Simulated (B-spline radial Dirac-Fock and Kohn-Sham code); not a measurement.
Calculated with a radial atomic solver, using configuration-average Dirac-Fock orbitals.

**Question.** This computed X-ray form factor belongs to an atom or ion in its tabulated ground configuration. Which?

```
sin θ/λ (Å⁻¹)     f₀
          0.3  4.985
         0.35  4.980
          0.7  4.922
          0.8  4.898
            1  4.842
          1.2  4.776
          1.6  4.612
            4  3.224
            5  2.682
```

**Answer.** Yb⁶⁵⁺, with 5 electrons in [He] 2s2 2p1. f₀ tends to the number of electrons as s goes to zero, which the first rows give only roughly, and the rate of fall reflects the nuclear charge, 70.

**Question.** This computed X-ray form factor belongs to an atom or ion in its tabulated ground configuration. Which?

| sin θ/λ (Å⁻¹) | f₀ |
| --- | --- |
| 0.1 | 16.988 |
| 0.16 | 16.969 |
| 0.19 | 16.956 |
| 0.88 | 16.097 |
| 1.35 | 15.000 |
| 1.68 | 14.071 |
| 4 | 7.980 |
| 4.97 | 6.630 |
| 6.17 | 5.586 |

**Answer.** Cm⁷⁹⁺, with 17 electrons in [Ne] 3s2 3p5. f₀ tends to the number of electrons as s goes to zero, which the first rows give only roughly, and the rate of fall reflects the nuclear charge, 96.

**Question.** This computed X-ray form factor belongs to an atom or ion in its tabulated ground configuration. Which?

```tsv
sin θ/λ (Å⁻¹)	f₀
0.09	46.787
0.28	45.004
0.4	43.068
0.48	41.505
0.85	32.868
1.03	28.704
1.24	24.488
2.19	14.794
3.19	10.095
```

**Answer.** Bi³⁶⁺, with 47 electrons in [Kr] 4d10 4f1. f₀ tends to the number of electrons as s goes to zero, which the first rows give only roughly, and the rate of fall reflects the nuclear charge, 83.
